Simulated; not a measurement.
Correlation energies from several functionals, in hartree. Species: Mo [Kr] 4d5 5s1; Sb [Kr] 4d10 5s2 5p3; Hs2+ [Rn] 5f14 6d5 7s1. All-electron calculation, non-relativistic Kohn-Sham, exchange-only PBE, spin-polarised, spherical densities, point nucleus. Program: a radial shooting solver on a logarithmic mesh with Libxc functionals. Every spin shell is full or empty, so the densities are truly spherical. Functionals are evaluated on that one density, not self-consistently.

| functional | Mo | Sb | Hs2+ |
|---|---|---|---|
| PW92 | -3.8119 | -4.8310 | -11.557 |
| VWN5 | -3.8295 | -4.8525 | -11.602 |
| PZ | -3.8047 | -4.8279 | -11.567 |
| PBE | -2.0778 | -2.6994 | -6.9894 |
| PBEsol | -2.3656 | -3.0555 | -7.7690 |
| LYP | -1.9974 | -2.5524 | -5.8870 |
| P86 | -2.3595 | -3.0627 | -7.8080 |
| AM05 | -3.5394 | -4.5028 | -10.968 |
| OP (B88) | -1.9276 | -2.4730 | -5.8054 |
| TPSS | -2.0742 | -2.6998 | -6.9787 |
| SCAN | -2.0842 | -2.6981 | -7.0453 |
| r2SCAN | -2.1018 | -2.7147 | -7.0448 |

Cost: 3 timed runs behind this needed 0.2 to 0.34 s of wall time each, on one thread (processor not recorded).
